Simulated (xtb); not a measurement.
xtb input:

```bash
xtb mol.xyz --gfn 2 --sp --chrg 1 --uhf 0
```
mol.xyz:
```
12

C     -1.86965061     0.20288230     0.10853541
C     -0.43259113    -0.09073454    -0.07292925
O      0.00113509    -1.08714066    -0.77414862
O      0.42290164     0.65747984     0.47633148
C      1.87560444     0.41309837     0.33022884
H     -2.33266369     0.36803722    -0.86836569
H     -2.00015828     1.08216939     0.73218121
H     -2.36035060    -0.65762285     0.57193310
H      2.13130095     0.47587414    -0.72366926
H      2.33196564     1.20875074     0.90559841
H      2.10315734    -0.56670400     0.74038699
H     -0.70572139    -1.62469487    -1.17053760
```

Q: Which total energy does the run end on?

A: -17.67901 Eh (GFN2-xTB).

It need not be the lowest isomer of its formula.
